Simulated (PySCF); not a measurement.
Unrelated species, one level of theory. Computed with TDDFT PBE0/def2-SVPD, vertical, gas phase, core orbitals frozen in the response (PySCF 2.14.0, density-fitted response routines). Geometries: GFN2-xTB; one conformer of each isolated species. Triplets are in the Tamm–Dancoff approximation.

Problem. Rank by computed lowest singlet excitation energy, highest first.
A. `NC(=O)C#CCF`
B. `C=C/C=C(/C=C)CN`
C. `C[C@H](F)OCC(F)F`
D. `[SiH3]C[C@H]1CO1`
E. `[H]/N=C\[C@]12CC[C@H](C1)C2`
F. `C#CC[C@@H](CF)OC`
G. `C(N1[C@@H](C1)C#CC)C`
H. `F[SiH2]SCC(F)F`

Solution. C (8.33 eV), D (7.27 eV), F (6.75 eV), G (5.97 eV), H (5.44 eV), E (5.16 eV), A (4.98 eV), B (4.40 eV).

```tsv
SMILES	S1 (eV)	α (au)	first f ≥ 0.01 (nm)	LUMO (eV)	HOMO (eV)	S1 mainly
C[C@H](F)OCC(F)F	8.33	57.3	149	0.71	-8.86	H→L (88%)
[SiH3]C[C@H]1CO1	7.27	65.5	170	0.42	-7.87	H→L (97%)
C#CC[C@@H](CF)OC	6.75	75.9	162	0.72	-7.64	H-1→L (28%)
CC#C[C@@H]1CN1CC	5.97	90.3	208	0.64	-6.45	H→L+2 (70%)
F[SiH2]SCC(F)F	5.44	71.6	191	-0.64	-7.60	H→L (98%)
[H]/N=C\[C@]12CC[C@H](C1)C2	5.16	82.9	168	-0.06	-7.22	H→L (98%)
NC(=O)C#CCF	4.98	62.0	207	-1.08	-8.03	H→L (98%)
C=C/C=C(/C=C)CN	4.40	110.1	282	-1.38	-6.17	H-1→L (63%)
```

H and L stand for HOMO and LUMO.

Mean S1 by what the SMILES shows (count): single bonds only 7.01 eV (3); a double or triple bond but no aromatic ring 5.45 eV (5).

Time and hardware: 8 timed runs behind this (TDDFT PBE0/def2-SVPD; inputs of 11 to 19 atoms) took 22 to 64 s of wall time each (median 35 s), on one thread of various AMD EPYC, Arm Neoverse and Intel Xeon processors (where recorded). Some hosts were shared with other jobs, which can slow a run.
